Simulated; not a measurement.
**Question.** Name a neutral molecule of C, O, Si and H with LUMO energy (B3LYP/def2-TZVPP) between -1.05 and -0.75 eV and HOMO–LUMO gap (PBE0/def2-TZVPP) between 6.75 and 7.05 eV (PBE0-D4/def2-TZVP geometry).

**Answer.** `COC1O[SiH2]1` (-0.79 eV, 6.86 eV); `[SiH3]C1O[SiH2]1` (-0.94 eV, 6.96 eV); `[SiH3]C1O[SiH2]O1` (-0.91 eV, 6.81 eV); `OC[SiH](O)[SiH3]` (-0.79 eV, 6.80 eV); `[SiH3][SiH]1CO[SiH2]1` (-0.82 eV, 6.88 eV); `[SiH3][SiH]1C[SiH2]O1` (-0.94 eV, 6.95 eV). Other molecules can fit too; these were computed, each in one conformer that needn't be the lowest.

B3LYP here is the variant with VWN-RPA as its local correlation; programs differ in this.

Wall times of runs on species here: PBE0-D4/def2-TZVP vibrational analysis (3 runs), 1.9 to 3.9 min each. They ran on 2 to 4 threads of AMD EPYC 7B13 or Arm Neoverse V2. Shared hosts; development build.
